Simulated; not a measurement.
Harmonic frequencies (cm⁻¹) at PBE0-D4/def2-TZVP from the program: 78, 116, 154, 162, 204, 226, 292, 500, 617, 620, 670, 748, 795, 845, 858, 894, 1052, 1239, 1275, 1311, 1444, 1445, 1458, 2230, 2705, 3039, 3051, 3097, 3135, 3147.

Each molecule was computed in one conformer, which needn't be the lowest.

(1) Which molecule is it?
A. `C[SiH](S)CF`
B. `C[SiH2]C(F)S`
C. `C[Si](C)(F)S`
D. `C=[CH][AlH][NH2]`

Results:

(1) A.

Wall times of runs on species here: PBE0-D4/def2-TZVP vibrational analysis (4 runs), 2.6 to 3.7 min each. They ran on 2 to 4 threads of Arm Neoverse V1 or Arm Neoverse V2 (where recorded). Some shared hosts; development build.
